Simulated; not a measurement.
Q: Ra17+, configuration [Xe] 4f14 5d3. Calculated with a radial shooting solver on a logarithmic mesh with Libxc functionals: scalar-relativistic Kohn-Sham, r2SCAN, spin-polarised, spherical densities, finite nucleus; open shells are filled with parallel spins first (spin-orbit coupling, left out, can overturn this in heavy ions); meta-GGA in the generalised Kohn-Sham scheme; Fermi nuclear charge, rms radius 5.7211 fm. Some entries of the table are withheld. Estimate them.

| orbital | occ. | eigenvalue (Ry) | <1/r> (bohr^-1) |
|---|---|---|---|
| 1s down | 1 | -7687.137 | 113.5 |
| 1s up | 1 | -7687.135 | 113.5 |
| 2s up | 1 | -1436.038 | 26.74 |
| 2s down | 1 | -1435.963 | 26.74 |
| 2p up | 3 | -1214.320 | 22.83 |
| 2p down | 3 | -1214.259 | 22.83 |
| 3s up | 1 | -375.9123 | 9.903 |
| 3s down | 1 | -375.8981 | 9.903 |
| 3p up | 3 | -313.3684 | 8.787 |
| 3p down | 3 | -313.3487 | 8.787 |
| 3d up | 5 | -255.1846 | 8.184 |
| 3d down | 5 | -255.1370 | 8.183 |
| 4s up | 1 | -111.2326 | 4.303 |
| 4s down | 1 | -111.1756 | 4.300 |
| 4p up | 3 | -90.63019 | 3.832 |
| 4p down | 3 | -90.58152 | 3.830 |
| 4d up | 5 | -68.50243 | 3.462 |
| 4d down | 5 | -68.43954 | 3.462 |
| 4f up | 7 | -44.63381 | 3.115 |
| 4f down | 7 | -44.55737 | 3.118 |
| 5s up | 1 | -41.32717 | 1.957 |
| 5s down | 1 | -41.00300 | 1.969 |
| 5p up | 3 | -34.73293 | (1) |
| 5p down | 3 | -34.34737 | (2) |
| 5d up | 3 | -27.11687 | 1.519 |
| 5d down | 0 | -26.67327 | 1.528 |

A: 
(1) 5p up <1/r> (bohr^-1): 1.740
(2) 5p down <1/r> (bohr^-1): 1.750

Time and hardware: the calculation behind this needed 0.31 s of wall time on one thread (processor not recorded).
